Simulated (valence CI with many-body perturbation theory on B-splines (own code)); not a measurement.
**E1 line list for Lr⁹⁸⁺**

Method: configuration interaction combined with many-body perturbation theory (CI+MBPT): three valence electrons over a frozen Dirac-Fock core [He], a basis of 11 s, 11 p, 10 d, 8 f, 5 g, 2 h functions for each j, with the one-electron correlation potential Σ1, the two-electron term Σ2, the three-electron term Σ3, Breit, model QED; selected CI, second order for the rest, scaled by the run's own slope (own B-spline code, finite nucleus).

No measured spectrum was set against this ion. As an estimate, large intervals hold to a few tenths of a per cent, small ones and those within an open d or f shell to about a per cent.

Lines 151 to 200 of 571 in falling wavelength, among levels below 38074 eV, chosen from the strongest by gf and those to the six lowest levels. Wavelengths and rates use the calculated energies. Electric multipoles are in the length gauge with retardation, E1 and E2 with the static RPA response of the core. Weak lines are less certain than strong ones. Lines between different terms over intervals too small for the method are left out, as are lines whose strength nearly cancels. The highest levels of a list are the least certain.

Levels are named by their leading jj configuration (3d3/2^4 stands for four electrons in 3d with j = 3/2), which in mixed levels can hold well under half, so a name can repeat and another be missing. Letters in brackets count levels of one name in rising energy.

| λ vac (nm) | Upper | Lower | A (s⁻¹) | log gf | Branch % |
| --- | --- | --- | --- | --- | --- |
| 0.4583 | (2s^2 5p1/2) J=1/2 | (2s^2 4d3/2) J=3/2 | 6.41e+13 | -0.39 | 14.2 |
| 0.4583 | (2s 2p1/2 5s) J=3/2 | (2s 2p1/2 4p3/2) J=5/2 | 8.98e+13 | 0.05 | 14.2 |
| 0.4580 | (2s 2p1/2 5s) J=1/2 [a] | (2s 2p1/2 4p3/2) J=3/2 [a] | 1.20e+14 | -0.12 | 19.5 |
| 0.4579 | (2s 2p1/2 5p1/2) J=1/2 [b] | (2s 2p1/2 4d3/2) J=3/2 [b] | 3.53e+13 | -0.65 | 5.8 |
| 0.4579 | (2p1/2^2 5s) J=1/2 | (2p1/2^2 4p3/2) J=3/2 | 1.09e+14 | -0.17 | 18.7 |
| 0.4577 | (2s^2 5s) J=1/2 | (2s^2 4p3/2) J=3/2 | 1.21e+14 | -0.12 | 18.6 |
| 0.4576 | (2s 2p1/2 5s) J=1/2 [b] | (2s 2p1/2 4p3/2) J=1/2 | 5.28e+13 | -0.48 | 8.8 |
| 0.4574 | (2s 2p1/2 5s) J=1/2 [b] | (2s 2p1/2 4p3/2) J=3/2 [b] | 6.73e+13 | -0.37 | 11.3 |
| 0.4214 | (2s 2p1/2 5p3/2) J=3/2 [b] | (2s 2p1/2 4d5/2) J=5/2 [b] | 2.28e+13 | -0.61 | 4.6 |
| 0.4211 | (2p1/2^2 5p3/2) J=3/2 | (2p1/2^2 4d5/2) J=5/2 | 2.68e+13 | -0.54 | 5.0 |
| 0.4211 | (2s 2p1/2 5p3/2) J=3/2 [a] | (2s 2p1/2 4d5/2) J=5/2 [a] | 2.69e+13 | -0.54 | 7.8 |
| 0.4210 | (2s^2 5p3/2) J=3/2 | (2s^2 4d5/2) J=5/2 | 2.69e+13 | -0.54 | 15.1 |
| 0.4206 | (2s 2p1/2 5p3/2) J=5/2 | (2s 2p1/2 4d5/2) J=7/2 | 2.39e+13 | -0.42 | 14.0 |
| 0.4117 | (2s 2p1/2 5g7/2) J=7/2 [b] | (2s 2p1/2 4f7/2) J=7/2 [b] | 9.54e+12 | -0.71 | 2.2 |
| 0.4116 | (2p1/2^2 5g7/2) J=7/2 | (2p1/2^2 4f7/2) J=7/2 | 1.33e+13 | -0.57 | 3.1 |
| 0.4116 | (2s 2p1/2 5g7/2) J=5/2 | (2s 2p1/2 4f7/2) J=5/2 | 1.30e+13 | -0.70 | 3.0 |
| 0.4113 | (2s 2p1/2 5g7/2) J=7/2 [a] | (2s 2p1/2 4f7/2) J=7/2 [a] | 1.42e+13 | -0.54 | 3.3 |
| 0.4113 | (2s^2 5g7/2) J=7/2 | (2s^2 4f7/2) J=7/2 | 1.43e+13 | -0.54 | 3.3 |
| 0.4112 | (2s 2p1/2 5g7/2) J=9/2 | (2s 2p1/2 4f7/2) J=9/2 | 1.36e+13 | -0.46 | 3.2 |
| 0.4078 | (2s 2p1/2 5g9/2) J=9/2 [b] | (2s 2p1/2 4f7/2) J=7/2 [b] | 2.93e+14 | 0.86 | 69.9 |
| 0.4078 | (2s 2p1/2 5g9/2) J=7/2 | (2s 2p1/2 4f7/2) J=7/2 [b] | 1.92e+13 | -0.42 | 4.6 |
| 0.4077 | (2p1/2^2 5g9/2) J=9/2 | (2p1/2^2 4f7/2) J=7/2 | 3.81e+14 | 0.98 | 90.8 |
| 0.4077 | (2s 2p1/2 5g9/2) J=7/2 | (2s 2p1/2 4f7/2) J=5/2 | 3.81e+14 | 0.88 | 90.8 |
| 0.4075 | (2s 2p1/2 5g9/2) J=9/2 [a] | (2s 2p1/2 4f7/2) J=7/2 [a] | 4.04e+14 | 1.00 | 96.4 |
| 0.4074 | (2s^2 5g9/2) J=9/2 | (2s^2 4f7/2) J=7/2 | 4.07e+14 | 1.01 | 97.1 |
| 0.4073 | (2s 2p1/2 5g9/2) J=11/2 | (2s 2p1/2 4f7/2) J=9/2 | 4.07e+14 | 1.08 | 97.2 |
| 0.4073 | (2s 2p1/2 5g9/2) J=9/2 [b] | (2s 2p1/2 4f7/2) J=9/2 | 2.03e+13 | -0.30 | 4.8 |
| 0.4067 | (2s 2p1/2 5g9/2) J=9/2 [b] | (2s 2p3/2 3p3/2) J=7/2 | 9.37e+13 | 0.37 | 22.3 |
| 0.4056 | (2p1/2^2 5g9/2) J=9/2 | (2p1/2 2p3/2 3p3/2) J=7/2 | 2.67e+13 | -0.18 | 6.4 |
| 0.4042 | (2p1/2^2 5f5/2) J=5/2 | (2p1/2^2 4d5/2) J=5/2 | 1.68e+13 | -0.61 | 2.2 |
| 0.4040 | (2s 2p1/2 5f5/2) J=5/2 [b] | (2s 2p1/2 4d5/2) J=5/2 [b] | 1.25e+13 | -0.74 | 1.6 |
| 0.4038 | (2s 2p1/2 5f5/2) J=5/2 [a] | (2s 2p1/2 4d5/2) J=5/2 [a] | 1.67e+13 | -0.61 | 2.2 |
| 0.4034 | (2s 2p1/2 5f5/2) J=7/2 | (2s 2p1/2 4d5/2) J=7/2 | 1.57e+13 | -0.52 | 2.1 |
| 0.4033 | (2s^2 5f5/2) J=5/2 | (2s^2 4d5/2) J=5/2 | 1.68e+13 | -0.61 | 2.1 |
| 0.3990 | (2s 2p1/2 5g7/2) J=5/2 | (2s 2p1/2 4f5/2) J=3/2 | 3.60e+14 | 0.71 | 83.3 |
| 0.3989 | (2p1/2^2 5g7/2) J=7/2 | (2p1/2^2 4f5/2) J=5/2 | 4.05e+14 | 0.89 | 93.7 |
| 0.3988 | (2s 2p1/2 5g7/2) J=7/2 [b] | (2s 2p1/2 4f5/2) J=5/2 [b] | 3.71e+14 | 0.85 | 86.0 |
| 0.3988 | (2s 2p1/2 5g7/2) J=5/2 | (2s 2p1/2 4f5/2) J=5/2 [b] | 4.44e+13 | -0.20 | 10.3 |
| 0.3988 | (2s 2p1/2 5g7/2) J=7/2 [a] | (2s 2p1/2 4f5/2) J=5/2 [a] | 4.05e+14 | 0.89 | 93.7 |
| 0.3986 | (2s^2 5g7/2) J=7/2 | (2s^2 4f5/2) J=5/2 | 4.04e+14 | 0.89 | 93.7 |
| 0.3985 | (2s 2p1/2 5g7/2) J=9/2 | (2s 2p1/2 4f5/2) J=7/2 | 4.04e+14 | 0.98 | 93.7 |
| 0.3985 | (2s 2p1/2 5g7/2) J=7/2 [b] | (2s 2p1/2 4f5/2) J=7/2 | 3.33e+13 | -0.20 | 7.7 |
| 0.3979 | (2s 2p1/2 5f7/2) J=5/2 | (2s 2p1/2 4d5/2) J=3/2 | 2.20e+14 | 0.50 | 30.2 |
| 0.3978 | (2p1/2^2 5f7/2) J=7/2 | (2p1/2^2 4d5/2) J=5/2 | 2.46e+14 | 0.67 | 34.0 |
| 0.3977 | (2s 2p1/2 5f7/2) J=7/2 [b] | (2s 2p1/2 4d5/2) J=5/2 [b] | 2.26e+14 | 0.63 | 30.9 |
| 0.3976 | (2s 2p1/2 5f7/2) J=5/2 | (2s 2p1/2 4d5/2) J=5/2 [b] | 2.66e+13 | -0.42 | 3.7 |
| 0.3974 | (2s 2p1/2 5f7/2) J=7/2 [a] | (2s 2p1/2 4d5/2) J=5/2 [a] | 2.46e+14 | 0.67 | 33.6 |
| 0.3970 | (2s 2p1/2 5f7/2) J=9/2 | (2s 2p1/2 4d5/2) J=7/2 | 2.47e+14 | 0.77 | 33.8 |
| 0.3970 | (2s^2 5f7/2) J=7/2 | (2s^2 4d5/2) J=5/2 | 2.47e+14 | 0.67 | 33.6 |
| 0.3969 | (2s 2p1/2 5f7/2) J=7/2 [b] | (2s 2p1/2 4d5/2) J=7/2 | 2.01e+13 | -0.42 | 2.7 |

Question: How does gf follow from A for the line at 0.4067 nm?

Answer: gf = 1.4992 × (2J+1)_upper × A / σ², with σ = 24585605 cm⁻¹ and 2J+1 = 10: gf = 2.32.

Cost: the calculation behind this took 91 s on one thread of Arm Neoverse V1. The host was shared with other jobs, which can slow a run.
